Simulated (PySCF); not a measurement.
# SMILES CC(=O)/N=C/C=C\F, C5H6FNO

Cartesian coordinates in Å; atom numbers follow the order of the lines, from 1:
```xyz
14

C    -2.5894   -0.2969    0.8291
C    -1.7316    0.4131   -0.2003
O    -2.1609    0.9058   -1.2152
N    -0.4486    0.5681    0.2218
C     0.6412   -0.0030   -0.0412
C     1.8748    0.4588    0.5578
C     3.0562   -0.1142    0.3423
F     3.2018   -1.1853   -0.4388
H    -2.2762   -1.3365    0.9048
H    -2.4661    0.1730    1.8013
H    -3.6301   -0.2493    0.5220
H     0.7130   -0.8642   -0.7111
H     1.8178    1.3214    1.2016
H     3.9975    0.2087    0.7638
```

Computed, not measured: GIAO HF/pcSseg-1 magnetisability, rotational g tensor and spin-rotation constants, non-relativistic, gas phase (PySCF). Geometry: GFN2-xTB.

(1) What are the magnetisability and the molar susceptibility?

(2) Split it along the inertial axes a, b, c into diamagnetic and paramagnetic parts about the centre of mass, with the quadrupole moment.

(3) And the rotational g tensor?

Answers

(1) Isotropic -942 × 10⁻³⁰ J/T², or -56.7 × 10⁻⁶ cm³/mol; principal values -1074, -947, -805 × 10⁻³⁰ J/T², anisotropy 232 × 10⁻³⁰ J/T² (root of half the summed squared differences of the principal values). The susceptibility is in cgs units.

(2) 
```csv
axis,χ (10⁻⁶ cm³/mol),diamagnetic (10⁻⁶ cm³/mol),paramagnetic (10⁻⁶ cm³/mol),summed x² of all electrons (Å²),quadrupole Θ (D Å)
a,-50.0,-297.7,247.7,326.0,+0.57
b,-61.4,-1516.2,1454.9,38.8,-4.09
c,-58.8,-1547.9,1489.1,31.4,+3.52
```
Anisotropies 2χaa − χbb − χcc = +20.3 and 2χbb − χaa − χcc = -14.0 × 10⁻⁶ cm³/mol. Θ is traceless in Buckingham's convention.

(3) 
```tsv
axis	rotational constant (GHz)	g	nuclear part	electronic part
a	5.8742	-0.0956	0.5880	-0.6836
b	0.7937	-0.0076	0.5348	-0.5425
c	0.7783	-0.0101	0.5344	-0.5445
```
Asymmetric top; isotopes 12C, 19F, 1H, 14N, 16O; no vibrational averaging.

Cost: the PySCF run behind this (14 atoms in its input) took 20 s of wall time on one thread of Arm Neoverse V1, with a peak memory of 0.8 GiB. The host was shared with other jobs, which can slow a run.
